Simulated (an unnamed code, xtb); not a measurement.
One start relaxed at several levels (xtb for GFN2-xTB, else the unnamed code in def2-TZVP; the unnamed code runs restricted): C2H9NSi (intended: SMILES C[C@H](N)[SiH3]), torsions set: H5-C1-C2-Si4 = 0 deg, Si4-C2-N3-H9 = 120 deg, N3-C2-Si4-H11 = 120 deg.

```xyz
13

C      1.2615    -0.6866    -0.0683
C      0.3080     0.5075    -0.0197
N      0.0616     0.9011     1.3663
Si    -1.3184     0.0598    -0.8494
H      0.7825    -1.5485    -0.5808
H      1.5372    -0.9939     0.9629
H      2.1939    -0.4140    -0.6077
H      0.7611     1.3575    -0.5770
H      0.5905     0.2495     1.9912
H     -0.9500     0.7399     1.5789
H     -1.5409     0.9446    -2.0027
H     -1.2674    -1.3370    -1.3057
H     -2.4197     0.2199     0.1117
```
Charge 0, spin multiplicity 1.

Bonds are judged by distance (1.2 times the sum of covalent radii, 1.32 for bridging hydrogen, 1.5 where pieces are held stiffly; atoms across a flat four-ring of two O, N, S or halogen bridges, and doubly bridged s-block atoms, are not joined).

```csv
level,first stationary point,lowering from it (kcal/mol),final structure,point group,C–C bonds (Å),C–N bonds (Å),C–Si bonds (Å),lowest mode (cm⁻¹),"rough cost (core-s, shared machine)"
GFN2-xTB,minimum,0.0,same bonds,C1,1.531,1.460,1.913,112,-
PBE,minimum,0.0,same bonds,C1,1.536,1.473,1.907,139,300
PBE0,minimum,0.0,same bonds,C1,?,?,?,?,600
```

Question: Estimate the withheld PBE0 entries.

Answer: 
- PBE0, C–C bonds (Å): 1.526
- PBE0, C–N bonds (Å): 1.461
- PBE0, C–Si bonds (Å): 1.893
- PBE0, lowest mode (cm⁻¹): 142
